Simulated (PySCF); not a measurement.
## Structure revision by computed shifts

A compound C₈H₅NO gives the data below (simulated from a calculation) and was assigned the structure `N#Cc1cccc(C=O)c1`.

¹³C{¹H} NMR (computed): δ 187.0 (C), 159.8 (CH), 157.1 (CH), 143.0 (CH), 142.4 (CH), 140.1 (CH), 125.5 (C), 125.2 (C).

¹H NMR (400 MHz, computed): δ 7.60 (s, 1H), 7.33 (m, 1H), 7.24 (m, 1H), 7.16 (m, 1H), 7.16 (m, 1H).

- GFN2-xTB geometry
- shieldings: GIAO PBE0/pcSseg-1
- program: PySCF 2.14
- non-relativistic Hamiltonian, no solvent, one conformer

References, each an isolated molecule treated in the same way: TMS for ¹H (σref 31.72) and ¹³C (σref 186.93).

Problem. Compare with the shifts computed for the proposed structure, pairing carbons in order of shift.

Solution. Structure with atom numbers: `[N:1]#[C:2][c:3]1[cH:4][cH:5][cH:6][c:7]([CH:8]=[O:9])[cH:10]1`; H(Xn) means a hydrogen on atom n.

| atom | computed for proposal | given list | difference |
| --- | --- | --- | --- |
| C8 | 194.6 | 187.0 | +7.6 |
| C4 | 145.0 | 159.8 | -14.8 |
| C6 | 142.2 | 157.1 | -14.9 |
| C7 | 141.1 | 143.0 | -1.9 |
| C10 | 140.1 | 142.4 | -2.3 |
| C5 | 134.9 | 140.1 | -5.2 |
| C2 | 123.5 | 125.5 | -2.0 |
| C3 | 119.1 | 125.2 | -6.1 |

The rms difference is 8.5 ppm and the largest -14.9 ppm at C6 (aromatic CH). The carbon types in order of shift don't match either: CH, CH, CH, C, CH, CH, C, C for the proposal against C, CH, CH, CH, CH, CH, C, C in the data. The proposal doesn't fit.

Problem. Which isomer fits?

Solution. SMILES N#Cc1ccccc(=O)c1.

1. Carbon types of the structure: 3 × C, 5 × CH, which accounts for all hydrogens.
2. δC 187.0: ring carbonyl carbon.
3. δC 159.8, 157.1, 143.0, 142.4, 140.1: unsaturated ring CH.
4. δC 125.5: nitrile carbon; typical of a nitrile.
5. δC 125.2: unsaturated ring carbon.

Other isomers checked: C#CC(=O)c1ccccn1 (rms 18.3 ppm).

The shifts were computed for this structure.

Shifts are as computed. Against solution values, carbons near 30 ppm lie about +3 ppm off and those near 130 ppm about +5 ppm. Of 1211 compounds with measured shifts, 218 miss one by over three times the rms of a fit or turn the order of signals round; such compounds aren't used in these exercises. No couplings were computed; multiplicities are counted from neighbouring protons, with m where these are inequivalent, close in shift, in a saturated or five-membered ring or joined by F or P, and br s for small geminal =CH2 splittings.

Run times: 3 timed runs behind this (PBE0/pcSseg-1 NMR shielding; inputs of 15 atoms) needed 32 to 81 s of wall time each, on one thread of Intel Xeon at 2.7 GHz (where recorded). Some hosts were shared, so the times are rough.
